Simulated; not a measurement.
Calculated with an electronic-structure code (gas phase, PBE0-D4/def2-TZVP geometries, no zero-point term in ΔE). CBS: MP2 limit from def2 TZ/QZ plus the TZ coupled-cluster correction, frozen cores. Functionals use def2-TZVPP. B3LYP here is the variant with VWN-RPA as its local correlation; programs differ in this. For Br outer-core shells are correlated without core-valence functions, which leaves a few kJ/mol of doubt a bond. Scalar relativity is left out up to krypton.

Reaction (formal exchange of groups at the Si–Br bond): `C[SiH](F)Br` + `[ZnH][Br]` → `C[SiH](F)[ZnH]` + Br₂

(1) Is it downhill or uphill in electronic energy at CCSD(T)/CBS, and by how much? (An estimate is asked.)

(2) What do these levels give: r2SCAN-D4, ωB97X-V, B2PLYP, B3LYP, MP2/def2-TZVPP, HF/def2-QZVPP? (Estimate.)

Largest T1 diagnostic among the species: 0.014.

Answers

(1) The calculation gave: Uphill: ΔE = +362.0 kJ/mol.

(2) The calculation gave: r2SCAN-D4 356.7, ωB97X-V 353.4, B2PLYP 352.5, B3LYP 335.1, MP2/def2-TZVPP 376.8, HF/def2-QZVPP 389.5 kJ/mol.

In def2-TZVPP, CCSD(T) changes the Hartree–Fock value by −32.9 kJ/mol (the triples alone add −4.3 kJ/mol) and MP2 changes it by −14.5 kJ/mol. From PBE to PBE0 (25 % exact exchange), in def2-TZVPP and without D4, ΔE moves by +22.8 kJ/mol.

Wall times of runs on species here (2 to 9 atoms): PBE0-D4/def2-TZVPP single point (4 runs), 0.8 to 2.6 s each on 2 to 4 threads; PBE0-D4/def2-TZVP vibrational analysis (2 runs), 4.8 s to 1.7 min each on 4 threads. They ran on various Arm Neoverse and Intel Xeon processors (where recorded). Some hosts were shared, and the program was a development build.
